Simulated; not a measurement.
Program: an electronic-structure code.

Input file:

```yaml
accuracy: low
crystal:
  lattice:
    - [0.0, 5.66, 5.66]
    - [5.66, 0.0, 5.66]
    - [5.66, 5.66, 0.0]
  atoms:
    - { symbol: Ge, position: [-0.03210259, 0.00800386, 0.03782118] }
    - { symbol: Ge, position: [0.15407108, 0.21453192, 0.02349217] }
    - { symbol: Ge, position: [0.08135615, -0.05543673, 0.40498315] }
    - { symbol: Ge, position: [0.08728628, 0.08938584, 0.66953241] }
    - { symbol: Ge, position: [-0.12634305, 0.56888138, 0.04417098] }
    - { symbol: Ge, position: [0.11757666, 0.5527698, 0.19154883] }
    - { symbol: Ge, position: [0.00390193, 0.44442178, 0.56926794] }
    - { symbol: Ge, position: [0.13927325, 0.55076685, 0.71142617] }
    - { symbol: Ge, position: [0.51056845, 0.01122859, -0.02166613] }
    - { symbol: Ge, position: [0.60389086, 0.14401628, 0.12987103] }
    - { symbol: Ge, position: [0.46033889, 0.07552618, 0.47402465] }
    - { symbol: Ge, position: [0.70156205, 0.07516517, 0.60391537] }
    - { symbol: Ge, position: [0.49601186, 0.51703348, -0.03597449] }
    - { symbol: Ge, position: [0.450041, 0.69158569, 0.16439059] }
    - { symbol: Ge, position: [0.52466578, 0.49930393, 0.50748297] }
    - { symbol: Ge, position: [0.66722447, 0.66867381, 0.59422659] }
    - { symbol: "N", position: [1.11698908, 0.79584008, 0.21061183] }
basis:
  ecutwfc: 420.0
kpoints:
  mp_grid: { grid: [2, 2, 2] }
hamiltonian:
  xc: pbe
  pseudopotentials: { kind: paw, paw: { folder: soft_1 } }
scf:
  occupations: { method: fermi_dirac, width: 0.05 }
  lower_state_search: "off"
  max_iter: 70
md:
  timestep: 1
  n_steps: 25
  ensemble: nvt_langevin
  temperature: 1260.0
  initial_velocities: maxwell_boltzmann
  seed: 960030
  pressure: 1.0
```

Launched with:

```bash
$ dft run input.yaml --threads 2 --pin off --max-ram 5120MiB --backend cpu --events-out ev --progress --plain --runs-dir out
```

**Question.** Does this input run?

**Answer.** The input was rejected before any iteration.

```
Error: invalid value for `md.pressure`: only applies to ensemble: npt_langevin — drop it or switch ensemble
```

Run time: the PBE dynamics run behind this (17 atoms in its input) lasted 0.03 s of wall time on 2 threads of Arm Neoverse V1. The host was shared, and the program was a development build.
